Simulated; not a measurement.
Results of a calculation; reference values are marked as such.
Ti II, 21 electrons, occupied as [Ar] 3d2 4s1.

Code: a radial shooting solver on a logarithmic mesh with Libxc functionals. Model: Dirac Kohn-Sham, BLYP, spin-unpolarised, spherical densities, point nucleus; open shells fill j = l - 1/2 first.

Energy parts (Ry):
| part | energy |
|---|---|
| total | -1707.15186 |
| kinetic | 1723.92285 |
| electron-nucleus | -4049.57882 |
| Hartree | 702.61261 |
| exchange-correlation | -84.10850 |

Orbitals (lengths in bohr, moments of r in powers of bohr; <r^-3> diverges for s and p1/2; r(90%) holds 90 % of the orbital's charge):
| orbital | occ. | eigenvalue (Ry) | <r^4> | <r^-3> | r(90%) | <1/r> | small-component weight |
|---|---|---|---|---|---|---|---|
| 1s1/2 | 2 | -358.4826 | 0.0001092 | - | 0.124 | 21.80 | 6.21e-03 |
| 2s1/2 | 2 | -39.98505 | 0.02752 | - | 0.505 | 4.558 | 1.08e-03 |
| 2p1/2 | 2 | -33.47326 | 0.02172 | - | 0.474 | 4.492 | 1.06e-03 |
| 2p3/2 | 4 | -33.04837 | 0.02242 | 260.3 | 0.478 | 4.435 | 1.05e-03 |
| 3s1/2 | 2 | -5.11937 | 2.232 | - | 1.51 | 1.399 | 2.23e-04 |
| 3p1/2 | 2 | -3.41027 | 3.345 | - | 1.67 | 1.273 | 1.91e-04 |
| 3p3/2 | 4 | -3.36161 | 3.450 | 30.00 | 1.68 | 1.261 | 1.89e-04 |
| 3d3/2 | 2 | -0.83223 | 23.99 | 2.035 | 2.66 | 0.8923 | 1.03e-04 |
| 3d5/2 | 0 | -0.82866 | 24.29 | 2.011 | 2.67 | 0.8896 | 1.02e-04 |
| 4s1/2 | 1 | -0.76295 | 207.4 | - | 4.71 | 0.4105 | 2.89e-05 |
| 4p1/2 | 0 | -0.48795 | 499.1 | - | 5.87 | 0.3288 | 1.96e-05 |
| 4p3/2 | 0 | -0.48447 | 509.9 | 2.161 | 5.90 | 0.3268 | 1.94e-05 |

The highest occupied level is 4s1/2 at -10.380 eV. The configuration is held as typed, so some empty levels lie below it. Summed over all electrons, <r^2> = 29.18 bohr^2, which gives a Langevin (diamagnetic) susceptibility term of -23.1 x 10^-6 cm^3/mol.

The calculation behind this took 0.11 s (wall time) on one thread (processor not recorded).
